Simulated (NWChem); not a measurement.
Species: BH5S; SMILES of its parts B.S

```xyz
7

B     -0.0002    -1.4593     0.0077
H      1.0143    -1.6735     0.6209
H     -1.0188    -1.6731     0.6143
H      0.0035    -1.7377    -1.1607
S      0.0000     0.6126     0.0598
H      0.9840     0.9580    -0.7993
H     -0.9783     0.9583    -0.8057
```
Atoms are numbered in this order, from 1.

Program: NWChem. Geometry optimised at B3LYP/6-31G*; all other runs use it. Pople sets run with spherical d functions. Vzz has the sign of the potential's second derivative.

```json
[
 {"quantity": "vertical, lowest state with f > 0.02, singlet (eV)", "level": "CAM-B3LYP/def2-SVP, full TDDFT", "value": "8.22"},
 {"quantity": "−ε(HOMO) (eV)", "level": "BHandHLYP/6-31+G*", "value": "9.72"},
 {"quantity": "orbital gap (eV)", "level": "B97-2/def2-SVP", "value": "(withheld)"},
 {"quantity": "Vzz B1 (a.u.)", "level": "Hartree-Fock/cc-pVTZ", "value": "0.391"},
 {"quantity": "isotropic polarisability (bohr³), static", "level": "PBE0/6-31+G*", "value": "36.8"},
 {"quantity": "dipole (D)", "level": "B3LYP/6-31G*", "value": "(withheld)"},
 {"quantity": "highest harmonic frequency (cm⁻¹)", "level": "B3LYP/6-31G*", "value": "(withheld)"}
]
```

Q: Complete the blanks.

A: 
- orbital gap (eV), value: 8.02
- dipole (D), value: 3.89
- highest harmonic frequency (cm⁻¹), value: 2691
